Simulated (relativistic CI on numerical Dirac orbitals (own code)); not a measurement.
## Calculated levels, Fl II

Method of calculation: Dirac-Coulomb-Breit CI, KLI orbitals optimised for each configuration, QED by a radiative potential, valence Slater integrals scaled by 0.85, P86 correlation energy added to each configuration (own radial code, finite nucleus).

CI space (outside the closed core [Rn] 5f14 6d10): 7s²7p, 7s²7d, 7s²8s, 7s7p², 7s²8p, 7s²9s, 7s²8d, 7s²9p, 7s²6f, 7s²7f, 7s²5g, 7s²9d, 7s²8f, 7s²9f, 7p³, 7s7p7d. Levels of other configurations are missing.

The lowest level is 7s²7p ²P°1/2, with 100 % of that term; Hund's rules for 7s²7p give ²P° with J = 1/2, in agreement.

```
No.  Configuration  Term    J   E (eV)    %  Next component (%)  Lifetime (s)
  1          7s²7p   ²P°  1/2   0.0000  100                                  
  2          7s²7p   ²P°  3/2   5.1491   99           1 7p³ ²P°      1.35e-03
  3      7s7p²(3P)    ⁴P  1/2   9.1346   67               22 ²S      3.04e-09
  4          7s²8s    ²S  1/2   9.4682   95          3 7s7p² ⁴P      7.16e-10
  5          7s²8p   ²P°  1/2  11.2510  100                          1.46e-08
  6          7s²7d    ²D  3/2  11.4821   97          2 7s7p² ²D      7.74e-10
  7          7s²7d    ²D  5/2  11.5367   96          3 7s7p² ²D      1.30e-09
  8          7s²8p   ²P°  3/2  12.1550  100                          5.90e-09
  9      7s7p²(3P)    ⁴P  3/2  12.7875   90                7 ²D      4.23e-09
```

Energies count from the lowest computed level; ° marks odd parity; lifetimes are radiative, by E1, M1, E2, M2, E3 decay to levels of this space only. Percentages are summed over parent terms; the parents shown are those of the largest component, closed shells are left out there.

The mean weight of the leading LS term, summed over parents, in these 9 levels is 94 %, and that of the leading jj configuration (from the same eigenvectors) 97 %.

Correlation outside the listed configurations is missing or only estimated: errors of thousands of cm⁻¹ between configurations and terms are usual at this charge. Rates and lifetimes follow the computed energies and can be off by large factors. The fine structure of a lone outer electron comes out too small, for d and f at times inverted, and misplaced configurations move strength between like terms.

The run behind this took 4.4 s on one thread (processor not recorded).
